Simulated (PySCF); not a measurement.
**Correlation energy of Es⁸⁷⁺ (einsteinium, charge +87)**

Starting occupation: [Ne] 3s2. All numbers are calculated (PySCF 2.14, X2C-1e with screened-nucleus spin-orbit coupling, Gaussian nucleus, in an uncontracted even-tempered set (16 s from 14 bohr⁻², ratio 2.6; 15 p from 18 bohr⁻², ratio 2.6; 6 d from 18 bohr⁻², ratio 2.8; 4 f from 240 bohr⁻², ratio 2.8)). Frozen: 1s2; 10 electrons correlated; the 48 highest virtual spinors left out.

MP2 pair energies summed by pair of shells (mhartree):

```csv
pair,energy,share (%)
3s1/2-3s1/2,-120.98,21.8
2p1/2-2p3/2,-113.08,20.4
2p3/2-2p3/2,-104.85,18.9
2p3/2-3s1/2,-58.45,10.5
2p3/2-2s1/2,-49.32,8.9
2p1/2-2s1/2,-30.87,5.6
2p1/2-2p1/2,-28.63,5.2
2p1/2-3s1/2,-22.54,4.1
2s1/2-2s1/2,-14.69,2.6
2s1/2-3s1/2,-11.75,2.1
```

Total MP2 correlation energy: -555.16 mhartree.

The virtual space was cut to 50 spinors, which keep -463.30 of the -555.16 mhartree of MP2 correlation.

```json
{"level": "CCSD", "correlation energy (mhartree)": "-501.73"}
{"level": "(T)", "correlation energy (mhartree)": "-0.51"}
{"level": "CCSD(T)", "correlation energy (mhartree)": "-502.24"}
```

Diagnostics: T1 = 4.7e-05, largest double amplitude 0.074.

Cost of the coupled-cluster step: about 28 core-seconds, for 10 occupied and 50 virtual spinors.

Iterations:

```
Init t2, MP2 energy = -0.463296774653279
CCSD nocc = 10, nmo = 60
Init t2, MP2 energy = -0.463296774653279
Init E_corr(GCCSD) = -0.463296774653279
cycle = 1  E_corr(GCCSD) = -0.488167124952535  dE = -0.0248703503  norm(t1,t2) = 0.016326
cycle = 2  E_corr(GCCSD) = -0.496702090441705  dE = -0.00853496549  norm(t1,t2) = 0.00607531
cycle = 3  E_corr(GCCSD) = -0.501729856472023  dE = -0.00502776603  norm(t1,t2) = 0.00227115
cycle = 4  E_corr(GCCSD) = -0.501725341263692  dE = 4.51520833e-06  norm(t1,t2) = 2.00309e-06
cycle = 5  E_corr(GCCSD) = -0.50172561825792  dE = -2.76994228e-07  norm(t1,t2) = 1.08566e-07
cycle = 6  E_corr(GCCSD) = -0.501725607046409  dE = 1.12115105e-08  norm(t1,t2) = 8.75481e-09
cycle = 7  E_corr(GCCSD) = -0.50172560388926  dE = 3.15714954e-09  norm(t1,t2) = 3.96231e-09
GCCSD converged
E(GCCSD) = -22683.59396738793  E_corr = -0.5017256038892599
```

The coupled-cluster values are those of the cut space; adding the MP2 remainder, -91.86 mhartree, estimates the full space.

At this charge the one-electron X2C treatment keeps the bare 1/r₁₂, with no two-electron picture change or Breit term. The effect here is smaller than on the frozen 1s shell.
